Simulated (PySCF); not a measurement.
A species of formula C7H12NPSi has this rotational fingerprint, computed with PBE0/pcSseg-1 in PySCF (dipole) on a GFN2-xTB geometry, gas phase:

| Quantity | Value |
| --- | --- |
| Rotational constants | A = 1766, B = 605.7, C = 528.6 MHz |
| Dipole components | \|μa\| = 0.01 D, \|μb\| = 0.31 D, \|μc\| = 0.00 D |
| Inertial defect | -164.60 u·Å² |
| κ | -0.88 |

Question: Which structure is it? (One computed conformer of each.)
A. `C[Si](C)(C)C1=NC=CP=C1`
B. `[CH3:1][SiH2:2][P:3]([CH3:4])[c:5]1[cH:6][cH:7][cH:8][n:9][cH:10]1` with C1–Si2–P3–C4 -68°, Si2–P3–C5–C6 -72°
C. `c1([Si](C)(C)C)ncccp1`
D. `[CH3:1][N:2]([SiH2:3][PH2:4])[c:5]1[cH:6][cH:7][cH:8][cH:9][cH:10]1` with C1–N2–Si3–P4 -152°, N2–Si3–P4–H -115° and 153°, C1–N2–C5–C6 27°
E. `C[Si](C)(C)C1=NC=PC=C1`

Answer: A. It is C[Si](C)(C)c1cpccn1, an asymmetric top, point group Cs. The candidates at the same level (rigid rotor, commonest isotopes):

```json
{"SMILES": "C[SiH2]P(C)c1cccnc1", "A (MHz)": "2025", "B (MHz)": "576.5", "C (MHz)": "503.3", "μa (D)": "1.84", "μb (D)": "0.92", "μc (D)": "0.03", "Δ (u·Å²)": "-121.96", "point group": "C1", "rotor": "near-prolate asymmetric top"}
{"SMILES": "C[Si](C)(C)c1ncccp1", "A (MHz)": "1675", "B (MHz)": "685.6", "C (MHz)": "577.9", "μa (D)": "1.28", "μb (D)": "0.17", "μc (D)": "0.00", "Δ (u·Å²)": "-164.41", "point group": "Cs", "rotor": "asymmetric top"}
{"SMILES": "C[Si](C)(C)c1cpccn1", "A (MHz)": "1766", "B (MHz)": "605.7", "C (MHz)": "528.6", "μa (D)": "0.01", "μb (D)": "0.31", "μc (D)": "0.00", "Δ (u·Å²)": "-164.60", "point group": "Cs", "rotor": "asymmetric top"}
{"SMILES": "CN([SiH2]P)c1ccccc1", "A (MHz)": "1454", "B (MHz)": "755.4", "C (MHz)": "547.8", "μa (D)": "0.77", "μb (D)": "1.13", "μc (D)": "0.34", "Δ (u·Å²)": "-93.99", "point group": "C1", "rotor": "asymmetric top"}
{"SMILES": "C[Si](C)(C)c1ccpcn1", "A (MHz)": "1950", "B (MHz)": "560.8", "C (MHz)": "508.1", "μa (D)": "0.83", "μb (D)": "1.50", "μc (D)": "0.00", "Δ (u·Å²)": "-165.86", "point group": "C1", "rotor": "near-prolate asymmetric top"}
```

`C[Si](C)(C)c1ccpcn1` has A 10 % too high; `CN([SiH2]P)c1ccccc1` has B 25 % too high; `C[SiH2]P(C)c1cccnc1` has A 15 % too high; `C[Si](C)(C)c1ncccp1` has B 13 % too high. In the right answer the mirror of this Cs structure is the ab plane, so μc vanishes by symmetry. No structure here is proved a minimum.

Timing: 5 timed runs behind this (PBE0/pcSseg-1 NMR shielding; inputs of 22 atoms) needed 34 s to 2 min of wall time each (median 62 s), on one thread of various AMD EPYC, Arm Neoverse and Intel Xeon processors (where recorded). Some hosts were shared with other jobs.
